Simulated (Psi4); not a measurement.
Here is a job for Psi4.
```
memory 2 GB

molecule {
0 3
  Si    1.50560000   -0.27340000    0.36250000
  N     0.07130000   -0.10200000   -0.59140000
  Si   -1.52270000    0.37580000   -0.11470000
  H     2.59990000   -0.41860000   -0.59790000
  H     1.62810000    0.93790000    1.16900000
  H     1.44940000   -1.45020000    1.23920000
  H     0.10060000   -0.60610000   -1.46300000
  H    -2.20310000   -0.66720000    0.66350000
  H    -2.24770000    0.62060000   -1.36190000
  H    -1.38140000    1.58310000    0.69470000
}

set basis 6-311g**
set reference uhf

energy('scf')
print_variables()
```

**Question.** Estimate the number of basis functions that HF/6-311G** in Psi4 returns for this input.

**Answer.** 112

**Question.** What total energy does HF/6-311G** give?

**Answer.** -636.2463 Eh

**Question.** Predict the dipole moment from HF/6-311G**.

**Answer.** 0.37 D

The molecule is disilazane, (SiH3)2NH, whose ground state is a closed-shell singlet. These values belong to an excited triplet, as the input sets it, and the SCF solution isn't shown to be the lowest triplet.
